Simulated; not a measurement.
# Nudged elastic band run: AlH$_{5}$O$_{3}$S

Input file:

```yaml
crystal:
  periodic: [false, false, false]
  atoms:
    - { symbol: Al, position_ang: [-0.195359, -0.125977, 0.428103] }
    - { symbol: O, position_ang: [-0.968889, -0.794884, 1.819714] }
    - { symbol: H, position_ang: [-0.505769, -1.506992, 2.278386] }
    - { symbol: O, position_ang: [1.50578, -0.36782, 0.241859] }
    - { symbol: H, position_ang: [1.822222, -0.54402, -0.653392] }
    - { symbol: O, position_ang: [-1.107521, 0.166293, -1.008511] }
    - { symbol: H, position_ang: [-2.033997, -0.105308, -1.007214] }
    - { symbol: S, position_ang: [-0.190949, 2.287761, 1.303299] }
    - { symbol: H, position_ang: [0.573467, 2.865683, 0.3539] }
    - { symbol: H, position_ang: [0.823314, 2.198763, 2.188356] }
basis:
  gaussian: { orbitals: "6-31G*" }
hamiltonian:
  xc: b3lyp
neb:
  order_check: false
  images: 7
  f_tol: 0.03
  max_iterations: 60
  final_atoms:
    - { symbol: Al, position_ang: [0.02941686, 0.47805483, 0.22406187] }
    - { symbol: O, position_ang: [-0.11651865, -0.2815832, 2.06700294] }
    - { symbol: H, position_ang: [-0.98495159, -0.72739936, 1.99513889] }
    - { symbol: O, position_ang: [1.57184473, 0.12614303, -0.45291672] }
    - { symbol: H, position_ang: [1.8080931, -0.78816771, -0.65204504] }
    - { symbol: O, position_ang: [-1.40846866, -0.43790497, -0.13791614] }
    - { symbol: H, position_ang: [-1.82967043, -0.36925137, -1.00280588] }
    - { symbol: S, position_ang: [-0.21492548, 2.64962084, 0.70196987] }
    - { symbol: H, position_ang: [1.08915957, 2.95466708, 0.52100223] }
    - { symbol: H, position_ang: [-0.22168044, 0.46931983, 2.68100797] }
  initial_path:
    images:
      - { positions_ang: [[-0.195359, -0.125977, 0.428103], [-0.968889, -0.794884, 1.819714], [-0.505769, -1.506992, 2.278386], [1.50578, -0.36782, 0.241859], [1.822222, -0.54402, -0.653392], [-1.107521, 0.166293, -1.008511], [-2.033997, -0.105308, -1.007214], [-0.190949, 2.287761, 1.303299], [0.573467, 2.865683, 0.3539], [0.823314, 2.198763, 2.188356]] }
      - { positions_ang: [[-0.13276622, -0.09561444, 0.32315035], [-0.77064991, -0.59369296, 1.89620708], [-0.66002365, -1.1924979, 2.29960977], [1.55021524, -0.28703907, 0.00411649], [1.86084343, -0.65902311, -0.69665097], [-1.17576589, 0.13062055, -1.01732562], [-2.00773214, -0.28152293, -0.97745382], [-0.10903445, 2.32193097, 1.18064475], [0.56694699, 2.76428355, 0.80309683], [0.60026562, 1.96605434, 2.12910514]] }
      - { positions_ang: [[-0.07017343, -0.06525188, 0.21819771], [-0.57241082, -0.39250192, 1.97270016], [-0.81427831, -0.8780038, 2.32083353], [1.59465047, -0.20625814, -0.23362602], [1.89946487, -0.77402623, -0.73990994], [-1.24401079, 0.09494809, -1.02614024], [-1.98146729, -0.45773786, -0.94769365], [-0.02711991, 2.35610094, 1.05799049], [0.56042697, 2.66288411, 1.25229367], [0.37721724, 1.73334568, 2.06985428]] }
      - { positions_ang: [[-0.00758065, -0.03488932, 0.11324506], [-0.37417173, -0.19131089, 2.04919324], [-0.96853296, -0.5635097, 2.3420573], [1.63908571, -0.12547721, -0.47136852], [1.9380863, -0.88902934, -0.78316891], [-1.31225568, 0.05927564, -1.03495486], [-1.95520243, -0.63395279, -0.91793347], [0.05479464, 2.39027092, 0.93533624], [0.55390696, 2.56148466, 1.7014905], [0.15416886, 1.50063702, 2.01060342]] }
      - { positions_ang: [[0.05501213, -0.00452676, 0.00829241], [-0.17593264, 0.00988015, 2.12568632], [-1.12278762, -0.24901559, 2.36328107], [1.68352095, -0.04469628, -0.70911103], [1.97670774, -1.00403245, -0.82642788], [-1.38050058, 0.02360318, -1.04376948], [-1.92893758, -0.81016772, -0.8881733], [0.13670918, 2.42444089, 0.81268199], [0.54738694, 2.46008521, 2.15068733], [-0.06887952, 1.26792836, 1.95135256]] }
      - { positions_ang: [[0.04861331, 0.11611864, 0.06223478], [-0.16107915, -0.06298569, 2.11101547], [-1.08832861, -0.36861154, 2.27124552], [1.65560189, -0.00198645, -0.64506245], [1.93455408, -0.95006627, -0.78283217], [-1.3874926, -0.09177386, -0.81730614], [-1.90412079, -0.69993863, -0.91683144], [0.04880051, 2.48073588, 0.78500396], [0.6828301, 2.58373068, 1.74326606], [-0.10707975, 1.06827623, 2.13376642]] }
      - { positions_ang: [[0.04221449, 0.23676404, 0.11617714], [-0.14622565, -0.13585152, 2.09634463], [-1.0538696, -0.48820748, 2.17920998], [1.62768284, 0.04072338, -0.58101387], [1.89240042, -0.89610008, -0.73923646], [-1.39448462, -0.2071509, -0.59084281], [-1.87930401, -0.58970954, -0.94548959], [-0.03910815, 2.53703086, 0.75732593], [0.81827326, 2.70737614, 1.33584478], [-0.14527998, 0.8686241, 2.31618027]] }
      - { positions_ang: [[0.03581567, 0.35740944, 0.17011951], [-0.13137215, -0.20871736, 2.08167378], [-1.0194106, -0.60780342, 2.08717443], [1.59976379, 0.0834332, -0.5169653], [1.85024676, -0.8421339, -0.69564075], [-1.40147664, -0.32252794, -0.36437947], [-1.85448722, -0.47948046, -0.97414773], [-0.12701682, 2.59332585, 0.7296479], [0.95371642, 2.83102161, 0.92842351], [-0.18348021, 0.66897196, 2.49859412]] }
      - { positions_ang: [[0.02941686, 0.47805483, 0.22406187], [-0.11651865, -0.2815832, 2.06700294], [-0.98495159, -0.72739936, 1.99513889], [1.57184473, 0.12614303, -0.45291672], [1.8080931, -0.78816771, -0.65204504], [-1.40846866, -0.43790497, -0.13791614], [-1.82967043, -0.36925137, -1.00280588], [-0.21492548, 2.64962084, 0.70196987], [1.08915957, 2.95466708, 0.52100223], [-0.22168044, 0.46931983, 2.68100797]] }
```

Launched with:

```bash
$ dft run input.yaml --threads 2 --pin off --max-ram 3072MiB --backend cpu --events-out ev --progress --plain --runs-dir out
```

Output, in part (warnings, iteration lines):

```
NEB end point (image 0): max|allowed force component| = 4.577e-3 eV/Å (the criterion of neb.relax_end_points is 1.000e-2)
NEB end point (image 8): max|allowed force component| = 2.743e-2 eV/Å (the criterion of neb.relax_end_points is 1.000e-2)
NEB iter   1: max|band force component| = 1.114e2 eV/Å  barrier→ = 31.7090 eV  barrier← = 32.1010 eV  Δτ_max = 0.2000 Å  (242 SCF iters)
NEB iter   2: max|band force component| = 3.294e1 eV/Å  barrier→ = 8.3553 eV  barrier← = 8.7474 eV  Δτ_max = 0.1989 Å  (226 SCF iters)
NEB iter   3: max|band force component| = 2.197e1 eV/Å  barrier→ = 3.6932 eV  barrier← = 4.0853 eV  Δτ_max = 0.2000 Å  (210 SCF iters)
NEB iter   4: max|band force component| = 1.050e1 eV/Å  barrier→ = 1.2648 eV  barrier← = 1.6569 eV  Δτ_max = 0.1988 Å  (204 SCF iters)
NEB iter   5: max|band force component| = 4.634e0 eV/Å  barrier→ = 0.4773 eV  barrier← = 0.8694 eV  Δτ_max = 0.1994 Å  (211 SCF iters)
NEB iter   6: max|band force component| = 1.560e0 eV/Å  barrier→ = 0.5394 eV  barrier← = 0.9315 eV  Δτ_max = 0.2000 Å  (206 SCF iters)
NEB iter   7: max|band force component| = 3.415e0 eV/Å  barrier→ = 0.8130 eV  barrier← = 1.2050 eV  Δτ_max = 0.1026 Å  (207 SCF iters)
NEB iter   8: max|band force component| = 1.053e0 eV/Å  barrier→ = 0.4724 eV  barrier← = 0.8644 eV  Δτ_max = 0.2000 Å  (204 SCF iters)
NEB iter   9: max|band force component| = 6.586e-1 eV/Å  barrier→ = 0.3987 eV  barrier← = 0.7907 eV  Δτ_max = 0.2000 Å  (197 SCF iters)
NEB iter  10: max|band force component| = 1.606e0 eV/Å  barrier→ = 0.4110 eV  barrier← = 0.8031 eV  Δτ_max = 0.1025 Å  (210 SCF iters)
NEB iter  11: max|band force component| = 1.512e0 eV/Å  barrier→ = 0.2462 eV  barrier← = 0.6382 eV  Δτ_max = 0.0995 Å  (200 SCF iters)
NEB iter  12: max|band force component| = 9.607e-1 eV/Å  barrier→ = 0.2368 eV  barrier← = 0.6289 eV  Δτ_max = 0.1001 Å  (198 SCF iters)
NEB iter  13: max|band force component| = 4.128e-1 eV/Å  barrier→ = 0.2386 eV  barrier← = 0.6307 eV  CI = image 3  Δτ_max = 0.2000 Å  (200 SCF iters)
NEB iter  14: max|band force component| = 6.643e-1 eV/Å  barrier→ = 0.2587 eV  barrier← = 0.6508 eV  CI = image 3  Δτ_max = 0.1005 Å  (198 SCF iters)
NEB iter  15: max|band force component| = 3.586e-1 eV/Å  barrier→ = 0.2550 eV  barrier← = 0.6471 eV  CI = image 3  Δτ_max = 0.1985 Å  (203 SCF iters)
NEB iter  16: max|band force component| = 4.805e-1 eV/Å  barrier→ = 0.2711 eV  barrier← = 0.6632 eV  CI = image 3  Δτ_max = 0.1990 Å  (197 SCF iters)
NEB iter  17: max|band force component| = 5.311e-1 eV/Å  barrier→ = 0.2805 eV  barrier← = 0.6725 eV  CI = image 3  Δτ_max = 0.1990 Å  (200 SCF iters)
NEB iter  18: max|band force component| = 5.033e-1 eV/Å  barrier→ = 0.2859 eV  barrier← = 0.6780 eV  CI = image 3  Δτ_max = 0.2000 Å  (200 SCF iters)
NEB iter  19: max|band force component| = 5.075e-1 eV/Å  barrier→ = 0.2781 eV  barrier← = 0.6702 eV  CI = image 3  Δτ_max = 0.1984 Å  (196 SCF iters)
NEB iter  20: max|band force component| = 7.923e-1 eV/Å  barrier→ = 0.3023 eV  barrier← = 0.6943 eV  CI = image 3  Δτ_max = 0.2000 Å  (201 SCF iters)
NEB iter  21: max|band force component| = 6.827e-1 eV/Å  barrier→ = 0.3279 eV  barrier← = 0.7199 eV  CI = image 3  Δτ_max = 0.2000 Å  (209 SCF iters)
NEB iter  22: max|band force component| = 5.421e-1 eV/Å  barrier→ = 0.4391 eV  barrier← = 0.8312 eV  CI = image 3  Δτ_max = 0.2000 Å  (204 SCF iters)
NEB iter  23: max|band force component| = 4.305e-1 eV/Å  barrier→ = 0.4278 eV  barrier← = 0.8199 eV  CI = image 3  Δτ_max = 0.1940 Å  (205 SCF iters)
NEB iter  24: max|band force component| = 5.354e-1 eV/Å  barrier→ = 0.3988 eV  barrier← = 0.7908 eV  CI = image 3  Δτ_max = 0.1019 Å  (203 SCF iters)
NEB iter  25: max|band force component| = 3.630e-1 eV/Å  barrier→ = 0.3782 eV  barrier← = 0.7703 eV  CI = image 3  Δτ_max = 0.0996 Å  (199 SCF iters)
NEB iter  26: max|band force component| = 2.925e-1 eV/Å  barrier→ = 0.3569 eV  barrier← = 0.7490 eV  CI = image 3  Δτ_max = 0.1010 Å  (205 SCF iters)
NEB iter  27: max|band force component| = 3.228e-1 eV/Å  barrier→ = 0.3395 eV  barrier← = 0.7316 eV  CI = image 3  Δτ_max = 0.0501 Å  (197 SCF iters)
NEB iter  28: max|band force component| = 3.607e-1 eV/Å  barrier→ = 0.3313 eV  barrier← = 0.7234 eV  CI = image 3  Δτ_max = 0.0504 Å  (195 SCF iters)
NEB iter  29: max|band force component| = 5.458e-1 eV/Å  barrier→ = 0.3242 eV  barrier← = 0.7163 eV  CI = image 3  Δτ_max = 0.0505 Å  (204 SCF iters)
NEB iter  30: max|band force component| = 7.240e-1 eV/Å  barrier→ = 0.3189 eV  barrier← = 0.7109 eV  CI = image 3  Δτ_max = 0.1008 Å  (203 SCF iters)
NEB iter  31: max|band force component| = 7.171e-1 eV/Å  barrier→ = 0.3123 eV  barrier← = 0.7044 eV  CI = image 3  Δτ_max = 0.0907 Å  (203 SCF iters)
NEB iter  32: max|band force component| = 8.815e-1 eV/Å  barrier→ = 0.3103 eV  barrier← = 0.7023 eV  CI = image 3  Δτ_max = 0.1947 Å  (204 SCF iters)
NEB iter  33: max|band force component| = 1.038e0 eV/Å  barrier→ = 0.3091 eV  barrier← = 0.7012 eV  CI = image 3  Δτ_max = 0.1916 Å  (200 SCF iters)
NEB iter  34: max|band force component| = 1.017e0 eV/Å  barrier→ = 0.3086 eV  barrier← = 0.7007 eV  CI = image 3  Δτ_max = 0.1934 Å  (199 SCF iters)
NEB iter  35: max|band force component| = 2.730e-1 eV/Å  barrier→ = 0.3084 eV  barrier← = 0.7004 eV  CI = image 3  Δτ_max = 0.2000 Å  (198 SCF iters)
NEB iter  36: max|band force component| = 2.048e-1 eV/Å  barrier→ = 0.3083 eV  barrier← = 0.7004 eV  CI = image 3  Δτ_max = 0.1796 Å  (195 SCF iters)
NEB iter  37: max|band force component| = 1.752e-1 eV/Å  barrier→ = 0.3082 eV  barrier← = 0.7003 eV  CI = image 3  Δτ_max = 0.0793 Å  (195 SCF iters)
NEB iter  38: max|band force component| = 1.068e-1 eV/Å  barrier→ = 0.3082 eV  barrier← = 0.7002 eV  CI = image 3  Δτ_max = 0.1018 Å  (186 SCF iters)
NEB iter  39: max|band force component| = 1.160e-1 eV/Å  barrier→ = 0.3082 eV  barrier← = 0.7002 eV  CI = image 3  Δτ_max = 0.0507 Å  (185 SCF iters)
NEB iter  40: max|band force component| = 9.910e-2 eV/Å  barrier→ = 0.3082 eV  barrier← = 0.7002 eV  CI = image 3  Δτ_max = 0.0498 Å  (188 SCF iters)
NEB iter  41: max|band force component| = 6.454e-2 eV/Å  barrier→ = 0.3082 eV  barrier← = 0.7002 eV  CI = image 3  Δτ_max = 0.0508 Å  (186 SCF iters)
NEB iter  42: max|band force component| = 4.936e-2 eV/Å  barrier→ = 0.3082 eV  barrier← = 0.7002 eV  CI = image 3  Δτ_max = 0.0506 Å  (174 SCF iters)
NEB iter  43: max|band force component| = 7.081e-2 eV/Å  barrier→ = 0.3082 eV  barrier← = 0.7002 eV  CI = image 3  Δτ_max = 0.0253 Å  (182 SCF iters)
NEB iter  44: max|band force component| = 6.008e-2 eV/Å  barrier→ = 0.3082 eV  barrier← = 0.7002 eV  CI = image 3  Δτ_max = 0.0253 Å  (188 SCF iters)
NEB iter  45: max|band force component| = 3.458e-2 eV/Å  barrier→ = 0.3082 eV  barrier← = 0.7002 eV  CI = image 3  Δτ_max = 0.0510 Å  (176 SCF iters)
NEB iter  46: max|band force component| = 6.605e-2 eV/Å  barrier→ = 0.3082 eV  barrier← = 0.7002 eV  CI = image 3  Δτ_max = 0.0255 Å  (185 SCF iters)
NEB iter  47: max|band force component| = 4.524e-2 eV/Å  barrier→ = 0.3082 eV  barrier← = 0.7002 eV  CI = image 3  Δτ_max = 0.0253 Å  (176 SCF iters)
NEB iter  48: max|band force component| = 4.980e-2 eV/Å  barrier→ = 0.3082 eV  barrier← = 0.7002 eV  CI = image 3  Δτ_max = 0.0254 Å  (173 SCF iters)
NEB iter  49: max|band force component| = 3.857e-2 eV/Å  barrier→ = 0.3082 eV  barrier← = 0.7002 eV  CI = image 3  Δτ_max = 0.0254 Å  (186 SCF iters)
NEB iter  50: max|band force component| = 5.095e-2 eV/Å  barrier→ = 0.3082 eV  barrier← = 0.7002 eV  CI = image 3  Δτ_max = 0.0254 Å  (175 SCF iters)
NEB iter  51: max|band force component| = 3.713e-2 eV/Å  barrier→ = 0.3082 eV  barrier← = 0.7002 eV  CI = image 3  Δτ_max = 0.0254 Å  (177 SCF iters)
NEB iter  52: max|band force component| = 5.583e-2 eV/Å  barrier→ = 0.3082 eV  barrier← = 0.7002 eV  CI = image 3  Δτ_max = 0.0505 Å  (179 SCF iters)
NEB iter  53: max|band force component| = 7.307e-2 eV/Å  barrier→ = 0.3082 eV  barrier← = 0.7002 eV  CI = image 3  Δτ_max = 0.0255 Å  (164 SCF iters)
NEB iter  54: max|band force component| = 6.897e-2 eV/Å  barrier→ = 0.3082 eV  barrier← = 0.7002 eV  CI = image 3  Δτ_max = 0.0127 Å  (168 SCF iters)
NEB iter  55: max|band force component| = 5.456e-2 eV/Å  barrier→ = 0.3082 eV  barrier← = 0.7002 eV  CI = image 3  Δτ_max = 0.0127 Å  (168 SCF iters)
NEB iter  56: max|band force component| = 4.404e-2 eV/Å  barrier→ = 0.3082 eV  barrier← = 0.7002 eV  CI = image 3  Δτ_max = 0.0254 Å  (169 SCF iters)
NEB iter  57: max|band force component| = 3.313e-2 eV/Å  barrier→ = 0.3082 eV  barrier← = 0.7002 eV  CI = image 3  Δτ_max = 0.0505 Å  (185 SCF iters)
NEB iter  58: max|band force component| = 5.988e-2 eV/Å  barrier→ = 0.3082 eV  barrier← = 0.7002 eV  CI = image 3  Δτ_max = 0.0254 Å  (177 SCF iters)
NEB iter  59: max|band force component| = 5.739e-2 eV/Å  barrier→ = 0.3082 eV  barrier← = 0.7002 eV  CI = image 3  Δτ_max = 0.0254 Å  (184 SCF iters)
NEB iter  60: max|band force component| = 7.055e-2 eV/Å  barrier→ = 0.3082 eV  barrier← = 0.7002 eV  CI = image 3  Δτ_max = 0.0127 Å  (180 SCF iters)
Error: NEB band did not converge after 60 iterations: max|band force component| = 7.05e-2 eV/Å (threshold 3.0e-2); raise `neb.max_iterations` in a new run, which can start from the last band evaluated (`neb.initial_path`, with `crystal.atoms` and `neb.final_atoms` set to its first and last images), …
```

It did not converge within its limit. The band didn't meet its force threshold, so its energies are provisional: the largest band force was still 0.07 eV/Å, and over the last iterations the top stayed at 0.31 eV. Neighbouring images lie up to 1.8 Å apart, so the band is torn or far too coarse. The orbitals stay closed-shell, which can raise the energy where a bond breaks towards radicals; this wasn't checked here.

Final band (atoms are numbered from 1 in the order of the input):

```json
{"image": "0", "path coordinate (Å)": "0.00", "energy (eV)": "0.00", "S8–H10 (Å)": "1.35", "O2–H10 (Å)": "3.51"}
{"image": "1", "path coordinate (Å)": "1.80", "energy (eV)": "0.03", "S8–H10 (Å)": "1.35", "O2–H10 (Å)": "2.75"}
{"image": "2", "path coordinate (Å)": "3.61", "energy (eV)": "0.00", "S8–H10 (Å)": "1.35", "O2–H10 (Å)": "3.30"}
{"image": "3", "path coordinate (Å)": "5.41", "energy (eV)": "0.31", "S8–H10 (Å)": "1.56", "O2–H10 (Å)": "1.39"}
{"image": "4", "path coordinate (Å)": "6.25", "energy (eV)": "-0.33", "S8–H10 (Å)": "2.46", "O2–H10 (Å)": "0.99"}
{"image": "5", "path coordinate (Å)": "7.10", "energy (eV)": "-0.33", "S8–H10 (Å)": "2.99", "O2–H10 (Å)": "0.98"}
{"image": "6", "path coordinate (Å)": "7.95", "energy (eV)": "-0.33", "S8–H10 (Å)": "2.96", "O2–H10 (Å)": "0.98"}
{"image": "7", "path coordinate (Å)": "8.80", "energy (eV)": "-0.33", "S8–H10 (Å)": "2.97", "O2–H10 (Å)": "0.98"}
{"image": "8", "path coordinate (Å)": "9.63", "energy (eV)": "-0.39", "S8–H10 (Å)": "2.94", "O2–H10 (Å)": "0.98"}
```

Time of the run: 25 min on 2 threads of Intel(R) Xeon(R) Platinum 8259CL CPU @ 2.50GHz (Skylake/Cascade Lake), with other jobs on the host, peak memory 0.26 GiB.
